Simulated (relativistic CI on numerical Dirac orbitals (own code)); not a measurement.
# Calculated levels, Cn⁵³⁺

Calculated at this level of theory: Dirac-Coulomb-Breit CI, KLI orbitals optimised for each configuration, QED by a radiative potential, unscaled Slater integrals (own radial code, finite nucleus).

CI space (outside the closed core [Ar] 3d10): 4s2 4p6 4d10 4f13, 4s2 4p6 4d9 4f14, 4s2 4p6 4d10 4f12 5s, 4s2 4p6 4d10 4f11 5s2, 4s2 4p6 4d10 4f12 5p, 4s2 4p5 4d10 4f14, 4s2 4p6 4d10 4f11 5s 5p, 4s2 4p6 4d9 4f13 5s, 4s2 4p6 4d10 4f12 5d, 4s2 4p6 4d9 4f12 5s2, 4s2 4p6 4d10 4f11 5s 5d, 4s2 4p6 4d10 4f11 5p2, 4s2 4p6 4d8 4f14 5s, 4s 4p6 4d10 4f14, 4s2 4p6 4d10 4f12 5f, 4s2 4p6 4d9 4f13 5p, 4s2 4p6 4d9 4f12 5s 5p, 4s2 4p6 4d10 4f11 5p 5d, 4s2 4p6 4d8 4f14 5p, 4s2 4p6 4d10 4f12 6s, 4s2 4p6 4d8 4f13 5s2, 4s2 4p6 4d10 4f12 5g, 4s2 4p6 4d9 4f12 5p2, 4s2 4p6 4d10 4f11 5d2, 4s2 4p5 4d10 4f12 5s2, 4s2 4p6 4d9 4f13 5d, 4s2 4p6 4d8 4f14 5d, 4s2 4p6 4d10 4f12 6p, 4s2 4p5 4d9 4f14 5s, 4s2 4p5 4d10 4f13 5s, 4s2 4p6 4d10 4f12 6d, 4s2 4p6 4d10 4f12 7s, 4s2 4p6 4d9 4f13 6s, 4p6 4d10 4f14 5s. Levels of other configurations are missing.

The lowest level is 4s2 4p6 4d10 4f13 2F°_7/2, with 100 % of that term; Hund's rules for 4s2 4p6 4d10 4f13 give 2F° with J = 7/2, in agreement.

| No. | Configuration | Term | J | E (Ry) | % | jj configuration (%) |
| --- | --- | --- | --- | --- | --- | --- |
| 1 | 4s2 4p6 4d10 4f13 | 2F° | 7/2 | 0.0000 | 100 | 4f7/2^7 (100) |
| 2 | 4s2 4p6 4d10 4f13 | 2F° | 5/2 | 2.7995 | 100 | 4f5/2^5 4f7/2^8 (100) |
| 3 | 4f12(3H) 5s | 4H | 13/2 | 31.2326 | 92 | 4f7/2^6 5s (99) |
| 4 | 4f12(3H) 5s | 2H | 11/2 | 31.3993 | 62 | 4f7/2^6 5s (99) |
| 5 | 4f12(3F) 5s | 4F | 9/2 | 31.4116 | 62 | 4f7/2^6 5s (100) |
| 6 | 4f12(3F) 5s | 2F | 7/2 | 31.5195 | 41 | 4f7/2^6 5s (100) |
| 7 | 4f12(1D) 5s | 2D | 5/2 | 32.0566 | 52 | 4f7/2^6 5s (99) |
| 8 | 4f12(1D) 5s | 2D | 3/2 | 32.0955 | 53 | 4f7/2^6 5s (98) |
| 9 | 4f12(1S) 5s | 2S | 1/2 | 33.0718 | 45 | 4f7/2^6 5s (98) |
| 10 | 4f12(3H) 5s | 4H | 11/2 | 34.0282 | 69 | 4f5/2^5 4f7/2^7 5s (100) |
| 11 | 4f12(3H) 5s | 4H | 9/2 | 34.0312 | 72 | 4f5/2^5 4f7/2^7 5s (100) |
| 12 | 4f12(3F) 5s | 4F | 7/2 | 34.1955 | 63 | 4f5/2^5 4f7/2^7 5s (100) |
| 13 | 4f12(1G) 5s | 2G | 9/2 | 34.2445 | 38 | 4f5/2^5 4f7/2^7 5s (100) |
| 14 | 4f12(3F) 5s | 4F | 5/2 | 34.3089 | 65 | 4f5/2^5 4f7/2^7 5s (100) |
| 15 | 4f12(3F) 5s | 2F | 7/2 | 34.3364 | 55 | 4f5/2^5 4f7/2^7 5s (100) |
| 16 | 4f12(3P) 5s | 4P | 5/2 | 34.8169 | 55 | 4f5/2^5 4f7/2^7 5s (99) |
| 17 | 4f12(3F) 5s | 4F | 3/2 | 34.8553 | 37 | 4f5/2^5 4f7/2^7 5s (97) |
| 18 | 4f12(1I) 5s | 2I | 13/2 | 34.9345 | 92 | 4f5/2^5 4f7/2^7 5s (99) |
| 19 | 4f12(1I) 5s | 2I | 11/2 | 34.9494 | 91 | 4f5/2^5 4f7/2^7 5s (99) |
| 20 | 4f12(3P) 5s | 4P | 3/2 | 35.1724 | 65 | 4f5/2^5 4f7/2^7 5s (99) |
| 21 | 4f12(3P) 5s | 2P | 1/2 | 35.2871 | 68 | 4f5/2^5 4f7/2^7 5s (100) |
| 22 | 4f12(3H) 5s | 4H | 7/2 | 36.8849 | 70 | 4f5/2^4 4f7/2^8 5s (100) |
| 23 | 4f12(3H) 5s | 2H | 9/2 | 36.9940 | 47 | 4f5/2^4 4f7/2^8 5s (100) |
| 24 | 4f12(1D) 5s | 2D | 3/2 | 37.4391 | 43 | 4f5/2^4 4f7/2^8 5s (98) |
| 25 | 4f12(1D) 5s | 2D | 5/2 | 37.4751 | 42 | 4f5/2^4 4f7/2^8 5s (99) |
| 26 | 4s2 4p6 4d9 4f14 | 2D | 5/2 | 38.6885 | 100 | 4d5/2^5 (100) |
| 27 | 4f12(1S) 5s | 2S | 1/2 | 38.7191 | 55 | 4f5/2^4 4f7/2^8 5s (98) |
| 28 | 4f12(3H) 5p | 4G° | 11/2 | 39.6199 | 55 | 4f7/2^6 5p1/2 (99) |
| 29 | 4f12(3H) 5p | 2I° | 13/2 | 39.7236 | 43 | 4f7/2^6 5p1/2 (99) |
| 30 | 4f12(1G) 5p | 2F° | 7/2 | 39.7909 | 32 | 4f7/2^6 5p1/2 (100) |
| 31 | 4f12(3F) 5p | 2G° | 9/2 | 39.8633 | 36 | 4f7/2^6 5p1/2 (100) |
| 32 | 4f12(1D) 5p | 2D° | 3/2 | 40.4188 | 35 | 4f7/2^6 5p1/2 (99) |
| 33 | 4f12(1D) 5p | 2F° | 5/2 | 40.4592 | 45 | 4f7/2^6 5p1/2 (99) |
| 34 | 4f12(1S) 5p | 2P° | 1/2 | 41.4408 | 57 | 4f7/2^6 5p1/2 (98) |
| 35 | 4f12(3H) 5p | 4I° | 11/2 | 42.4085 | 52 | 4f5/2^5 4f7/2^7 5p1/2 (100) |
| 36 | 4f12(3H) 5p | 4H° | 9/2 | 42.4286 | 32 | 4f5/2^5 4f7/2^7 5p1/2 (100) |
| 37 | 4f12(3F) 5p | 4G° | 7/2 | 42.5802 | 29 | 4f5/2^5 4f7/2^7 5p1/2 (100) |
| 38 | 4f12(1G) 5p | 2H° | 9/2 | 42.6587 | 35 | 4f5/2^5 4f7/2^7 5p1/2 (100) |
| 39 | 4f12(3F) 5p | 4F° | 5/2 | 42.6704 | 39 | 4f5/2^5 4f7/2^7 5p1/2 (100) |
| 40 | 4f12(3F) 5p | 2F° | 7/2 | 42.7654 | 32 | 4f5/2^5 4f7/2^7 5p1/2 (100) |
| 41 | 4f12(3P) 5p | 4P° | 3/2 | 43.1776 | 25 | 4f5/2^5 4f7/2^7 5p1/2 (98) |
| 42 | 4f12(3P) 5p | 2D° | 5/2 | 43.2650 | 28 | 4f5/2^5 4f7/2^7 5p1/2 (98) |
| 43 | 4f12(1I) 5p | 2K° | 13/2 | 43.3040 | 67 | 4f5/2^5 4f7/2^7 5p1/2 (99) |
| 44 | 4f12(1I) 5p | 2H° | 11/2 | 43.3754 | 59 | 4f5/2^5 4f7/2^7 5p1/2 (99) |
| 45 | 4f12(3P) 5p | 4P° | 1/2 | 43.4930 | 51 | 4f5/2^5 4f7/2^7 5p1/2 (100) |

Energies count from the lowest computed level; ° marks odd parity. Percentages are summed over parent terms; the parents shown are those of the largest component, closed shells are left out there. Filled j subshells are mostly left out of the jj labels.

The mean weight of the leading LS term, summed over parents, in these 45 levels is 55 %, and that of the leading jj configuration (from the same eigenvectors) 99 %, so jj coupling describes them better and the LS labels are nominal.

At this charge energies of transitions that change n are usually good to better than 1 %, and those within a shell (Δn = 0) to a few per cent.

LS names give the leading component of a level, which can be under half, so a name can repeat, a term be missing and a line seem to break the LS rules.

The run behind this took 19 s of wall time on one thread (processor not recorded).
